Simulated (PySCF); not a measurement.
## First-order multiplets

Atom-mapped SMILES (the numbers label the heavy atoms): `[OH:1][B:2]1[NH:3][N:4]=[CH:5][c:6]2[cH:7][cH:8][cH:9][cH:10][c:11]21`. Each H is labelled by its parent atom.

PySCF 2.14 calculation with PBE0-D3(BJ)/def2-SVP geometry, couplings computed with B3LYP/pcJ-1 (spin–dipole term only in couplings to heteroatoms) and shielding tensors at PBE0/pcSseg-1 (GIAO); gas phase, one conformer, non-relativistic.

δ = σ(ref) − σ, references computed at the same level: 1H (σ = 31.27 ppm) and 13C (σ = 184.41 ppm) against TMS.

Spectrometer: 800 MHz for 1H. First-order analysis; couplings under 1 Hz (under 4 Hz in carbon signals) are ignored, and nearly equal couplings are merged; the smaller ones broaden or split the lines further.

**Question.** What pattern does H(C8) show (1H)?

**Answer.** A doublet of doublets at δ 7.81: 8.9 Hz to H(C7) (1 × 1H, 3 bonds away), 8.1 Hz to H(C9) (1 × 1H, 3 bonds away). Lines in Hz from the centre (relative intensity): +8.5 (1), +0.4 (1), -0.4 (1), -8.5 (1). The outer lines are 17.0 Hz apart, the sum of the couplings kept, or 0.021 ppm at this field.

**Question.** What pattern does H(C7) show (1H)?

**Answer.** A doublet at δ 7.73: 8.9 Hz to H(C8) (1 × 1H, 3 bonds away). Lines in Hz from the centre (relative intensity): +4.5 (1), -4.5 (1). The outer lines are 8.9 Hz apart, the sum of the couplings kept, or 0.011 ppm at this field.

**Question.** What pattern does C10 show in the proton-coupled 13C spectrum?

**Answer.** A doublet of doublets at δ 133.3: 160.7 Hz to H(C10) (1 × 1H, 1 bond away), 7.9 Hz to H(C8) (1 × 1H, 3 bonds away). Lines in Hz from the centre (relative intensity): +84.3 (1), +76.4 (1), -76.4 (1), -84.3 (1). The outer lines are 168.6 Hz apart, the sum of the couplings kept, or 0.838 ppm at this field.

**Question.** What pattern does C11 show in the proton-coupled 13C spectrum?

**Answer.** A doublet of quartets at δ 131.4: 6.9 Hz to H(C9) (1 × 1H, 3 bonds away), 5.5 Hz to H(C5) and H(C10) and H(C7) (3 × 1H, 2 or 3 bonds away). Lines in Hz from the centre (relative intensity): +11.7 (1), +6.2 (3), +4.8 (1), +0.7 (3), -0.7 (3), -4.8 (1), -6.2 (3), -11.7 (1). The outer lines are 23.4 Hz apart, the sum of the couplings kept, or 0.116 ppm at this field.

OH and NH positions are those of a molecule without intermolecular hydrogen bonds; in solution they move with solvent, concentration and temperature, and exchange usually removes their couplings. Unscaled 3J(H,H) at this level run about 10 % above measured values.

Wall-clock times with 18 atoms in the input: PBE0/pcSseg-1 NMR shielding, 38 s; B3LYP/pcJ-1 indirect spin-spin coupling, 2.2 min. They ran on one thread of Arm Neoverse V2. The times give a sense of scale, and aren't a controlled comparison. The hosts were shared with other jobs, which can slow a run.
